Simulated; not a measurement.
Relaxation of (Me2Ga-mu-NCS)2 (C₆H₁₂Ga₂N₂S₂) with RKS r2SCAN-D4/def2-SVP.

```sh
$ dft run in.yaml --threads 4 --pin off --events-out ev --progress --plain --max-ram 6963MiB
```

```yaml
crystal:
  periodic: [false, false, false]
  atoms:
    - {symbol: Ga, position_ang: [0.518320, 1.301710, 0.668480]}
    - {symbol: C, position_ang: [-0.862410, 1.985590, 1.983690]}
    - {symbol: C, position_ang: [2.351160, 1.773380, -0.053020]}
    - {symbol: N, position_ang: [-0.572640, 0.745800, -1.013210]}
    - {symbol: C, position_ang: [-1.063600, 1.396040, -1.903530]}
    - {symbol: S, position_ang: [-1.697150, 2.231410, -3.049710]}
    - {symbol: Ga, position_ang: [-0.522230, -1.302000, -0.666280]}
    - {symbol: C, position_ang: [0.846110, -2.011800, -1.979960]}
    - {symbol: C, position_ang: [-2.358450, -1.743950, 0.065340]}
    - {symbol: N, position_ang: [0.584800, -0.747520, 1.004180]}
    - {symbol: C, position_ang: [1.096550, -1.401050, 1.880390]}
    - {symbol: S, position_ang: [1.759460, -2.239370, 3.007590]}
    - {symbol: H, position_ang: [-0.526880, 1.838790, 3.014890]}
    - {symbol: H, position_ang: [-1.057200, 3.052610, 1.843500]}
    - {symbol: H, position_ang: [-1.804090, 1.444280, 1.848680]}
    - {symbol: H, position_ang: [3.080170, 1.895140, 0.753010]}
    - {symbol: H, position_ang: [2.702890, 0.977480, -0.716790]}
    - {symbol: H, position_ang: [2.321290, 2.707200, -0.622110]}
    - {symbol: H, position_ang: [1.699820, -1.328920, -2.029400]}
    - {symbol: H, position_ang: [1.211560, -2.997640, -1.678420]}
    - {symbol: H, position_ang: [0.422240, -2.104050, -2.983940]}
    - {symbol: H, position_ang: [-2.621370, -1.034820, 0.856430]}
    - {symbol: H, position_ang: [-3.121280, -1.685520, -0.716400]}
    - {symbol: H, position_ang: [-2.387060, -2.752800, 0.486580]}
basis:
  gaussian: {orbitals: def2-SVP}
hamiltonian: {xc: r2scan, dispersion: d4}
scf: {lower_state_search: "off"}
output: {orbitals: {seedname: orbitals}}
relax: {f_tol: 0.03, max_steps: 70}
```

Hardware: 4 threads of Arm Neoverse V2 on a shared host. Wall time 90 s.

Positions (Å) and forces (eV/Å) at steps 1, 2, 3, 4, 7, 8 of 8:

```xyz
24
step=1 energy=-135793.7848 eV
Ga    0.518    1.302    0.668    0.049    0.144    0.066
C    -0.862    1.986    1.984    0.732   -0.225   -0.602
C     2.351    1.773   -0.053   -0.877   -0.133    0.422
N    -0.573    0.746   -1.013    0.479   -0.619    0.862
C    -1.064    1.396   -1.904    0.046   -0.070    0.092
S    -1.697    2.231   -3.050   -0.462    0.614   -0.839
Ga   -0.522   -1.302   -0.666   -0.057   -0.143   -0.066
C     0.846   -2.012   -1.980   -0.734    0.250    0.606
C    -2.358   -1.744    0.065    0.879    0.112   -0.420
N     0.585   -0.748    1.004   -0.497    0.616   -0.841
C     1.097   -1.401    1.880   -0.043    0.080   -0.097
S     1.759   -2.239    3.008    0.478   -0.619    0.827
H    -0.527    1.839    3.015    0.135   -0.067    0.200
H    -1.057    3.053    1.843   -0.013    0.247   -0.079
H    -1.804    1.444    1.849   -0.113   -0.161   -0.104
H     3.080    1.895    0.753    0.129    0.011    0.231
H     2.703    0.977   -0.717   -0.036   -0.198   -0.103
H     2.321    2.707   -0.622   -0.075    0.215   -0.121
H     1.700   -1.329   -2.029    0.104    0.191    0.070
H     1.212   -2.998   -1.678    0.048   -0.224    0.127
H     0.422   -2.104   -2.984   -0.152    0.004   -0.216
H    -2.621   -1.035    0.856    0.053    0.182    0.122
H    -3.121   -1.686   -0.716   -0.129    0.037   -0.225
H    -2.387   -2.753    0.487    0.054   -0.244    0.089
24
step=2 energy=-135793.9688 eV
Ga    0.515    1.292    0.663    0.063    0.166    0.078
C    -0.795    2.005    1.960    0.251   -0.168   -0.274
C     2.304    1.800   -0.005   -0.373   -0.132    0.124
N    -0.573    0.746   -1.013    0.080   -0.094    0.138
C    -1.068    1.402   -1.910    0.164   -0.227    0.305
S    -1.707    2.244   -3.064   -0.189    0.253   -0.343
Ga   -0.518   -1.292   -0.661   -0.064   -0.165   -0.081
C     0.780   -2.031   -1.955   -0.254    0.178    0.277
C    -2.312   -1.772    0.015    0.377    0.124   -0.123
N     0.586   -0.747    1.003   -0.087    0.092   -0.132
C     1.100   -1.406    1.887   -0.165    0.233   -0.303
S     1.766   -2.250    3.024    0.193   -0.255    0.340
H    -0.433    1.869    2.990   -0.001   -0.004    0.039
H    -0.995    3.074    1.797   -0.009    0.032   -0.014
H    -1.730    1.443    1.834   -0.076    0.021    0.067
H     3.027    1.911    0.815    0.029   -0.002    0.032
H     2.647    1.002   -0.678    0.094    0.010   -0.051
H     2.260    2.745   -0.566    0.006    0.034   -0.029
H     1.637   -1.344   -1.995    0.085   -0.022   -0.063
H     1.133   -3.023   -1.641    0.022   -0.038    0.012
H     0.343   -2.115   -2.960   -0.014    0.002   -0.043
H    -2.574   -1.052    0.803   -0.097   -0.005    0.049
H    -3.065   -1.716   -0.785   -0.035    0.007   -0.027
H    -2.325   -2.786    0.440    0.001   -0.038    0.022
24
step=3 energy=-135793.9941 eV
Ga    0.516    1.295    0.663   -0.023   -0.053   -0.032
C    -0.771    2.008    1.951    0.002   -0.034   -0.012
C     2.286    1.807    0.009   -0.029   -0.027   -0.007
N    -0.567    0.740   -1.004   -0.055    0.081   -0.102
C    -1.064    1.396   -1.901    0.073   -0.104    0.138
S    -1.707    2.243   -3.060   -0.035    0.049   -0.064
Ga   -0.519   -1.295   -0.663    0.024    0.054    0.030
C     0.759   -2.035   -1.943   -0.004    0.030    0.028
C    -2.295   -1.778   -0.003    0.027    0.030    0.001
N     0.580   -0.740    0.994    0.053   -0.084    0.103
C     1.093   -1.399    1.880   -0.070    0.108   -0.138
S     1.760   -2.248    3.024    0.033   -0.050    0.065
H    -0.385    1.901    2.978   -0.025    0.023   -0.010
H    -0.974    3.074    1.764   -0.015   -0.003    0.023
H    -1.717    1.449    1.874    0.036    0.045    0.027
H     3.000    1.912    0.841    0.019    0.011   -0.015
H     2.660    1.035   -0.681    0.011    0.047    0.024
H     2.236    2.766   -0.531    0.028   -0.002    0.005
H     1.638   -1.375   -2.007   -0.021   -0.045   -0.018
H     1.093   -3.035   -1.627    0.010   -0.003   -0.025
H     0.308   -2.118   -2.945    0.020   -0.015   -0.011
H    -2.599   -1.070    0.785   -0.015   -0.043   -0.029
H    -3.036   -1.737   -0.816   -0.015   -0.015    0.018
H    -2.295   -2.795    0.419   -0.027   -0.002    0.002
24
step=4 energy=-135793.9974 eV
Ga    0.515    1.292    0.662   -0.008   -0.016   -0.012
C    -0.761    2.016    1.953   -0.024   -0.013    0.020
C     2.284    1.816    0.017    0.015   -0.009   -0.021
N    -0.569    0.742   -1.007   -0.008    0.018   -0.018
C    -1.066    1.399   -1.903    0.002   -0.009    0.009
S    -1.710    2.247   -3.062    0.011   -0.012    0.018
Ga   -0.518   -1.292   -0.662    0.008    0.017    0.011
C     0.750   -2.044   -1.944    0.024    0.008   -0.006
C    -2.294   -1.787   -0.013   -0.017    0.014    0.015
N     0.581   -0.743    0.997    0.006   -0.020    0.019
C     1.094   -1.401    1.883    0.002    0.012   -0.010
S     1.760   -2.251    3.029   -0.014    0.011   -0.017
H    -0.365    1.930    2.978   -0.005    0.009   -0.013
H    -0.973    3.078    1.756   -0.001   -0.003    0.002
H    -1.708    1.456    1.901    0.021    0.020    0.009
H     2.998    1.917    0.849    0.001    0.002    0.000
H     2.670    1.058   -0.682    0.002    0.020    0.012
H     2.237    2.782   -0.512    0.004   -0.001    0.006
H     1.639   -1.398   -2.017   -0.011   -0.018   -0.006
H     1.077   -3.048   -1.632   -0.003   -0.001   -0.004
H     0.299   -2.127   -2.946    0.000   -0.004   -0.001
H    -2.617   -1.085    0.772   -0.003   -0.018   -0.014
H    -3.033   -1.757   -0.830    0.001   -0.005    0.002
H    -2.293   -2.803    0.411   -0.002   -0.002   -0.001
24
step=7 energy=-135793.9989 eV
Ga    0.517    1.292    0.663    0.002    0.002    0.001
C    -0.747    2.036    1.958   -0.003    0.005    0.013
C     2.289    1.829    0.032    0.001    0.004    0.000
N    -0.569    0.742   -1.003    0.000    0.000    0.001
C    -1.069    1.400   -1.896   -0.001    0.000    0.000
S    -1.717    2.250   -3.051   -0.001    0.001   -0.001
Ga   -0.518   -1.292   -0.663   -0.001   -0.002   -0.002
C     0.739   -2.058   -1.950   -0.001   -0.003    0.000
C    -2.296   -1.805   -0.030   -0.002   -0.001   -0.003
N     0.579   -0.743    0.995   -0.002    0.000    0.000
C     1.091   -1.401    1.881    0.001    0.000    0.000
S     1.754   -2.253    3.027    0.001   -0.001    0.002
H    -0.315    2.021    2.972   -0.008    0.001   -0.017
H    -0.997    3.080    1.710    0.001   -0.014    0.002
H    -1.678    1.449    1.970    0.010    0.005    0.000
H     3.000    1.901    0.871   -0.002   -0.002   -0.003
H     2.679    1.098   -0.692   -0.001    0.000    0.000
H     2.244    2.814   -0.460    0.001   -0.005    0.002
H     1.643   -1.435   -2.026    0.000    0.002    0.001
H     1.042   -3.072   -1.643    0.000    0.002    0.000
H     0.282   -2.129   -2.950    0.001    0.001    0.001
H    -2.652   -1.101    0.738    0.001    0.001    0.000
H    -3.020   -1.806   -0.860    0.003    0.000    0.003
H    -2.281   -2.816    0.408    0.001    0.003    0.000
24
step=8 energy=-135793.9990 eV
Ga    0.517    1.291    0.663    0.002    0.003    0.002
C    -0.747    2.038    1.955   -0.004    0.010    0.015
C     2.291    1.824    0.034   -0.001    0.004    0.003
N    -0.569    0.743   -1.001   -0.005    0.006   -0.009
C    -1.072    1.401   -1.893    0.007   -0.009    0.012
S    -1.722    2.253   -3.046   -0.004    0.005   -0.007
Ga   -0.518   -1.291   -0.663   -0.002   -0.003   -0.003
C     0.740   -2.055   -1.951   -0.005   -0.002    0.003
C    -2.296   -1.806   -0.030    0.001   -0.002   -0.005
N     0.578   -0.743    0.996    0.005   -0.005    0.008
C     1.090   -1.403    1.881   -0.008    0.008   -0.011
S     1.752   -2.255    3.026    0.004   -0.005    0.007
H    -0.306    2.054    2.966   -0.014    0.001   -0.023
H    -1.020    3.072    1.686    0.003   -0.023    0.007
H    -1.667    1.434    1.989    0.017    0.011    0.000
H     3.004    1.880    0.872   -0.002   -0.001   -0.006
H     2.675    1.100   -0.700   -0.002    0.001    0.002
H     2.252    2.816   -0.446    0.002   -0.006    0.002
H     1.646   -1.435   -2.022    0.000    0.001    0.001
H     1.038   -3.072   -1.649    0.001    0.002   -0.002
H     0.284   -2.119   -2.952    0.002    0.001    0.000
H    -2.657   -1.096    0.729    0.002   -0.001   -0.001
H    -3.017   -1.820   -0.863    0.001    0.000    0.005
H    -2.276   -2.812    0.418   -0.001    0.003    0.000
```
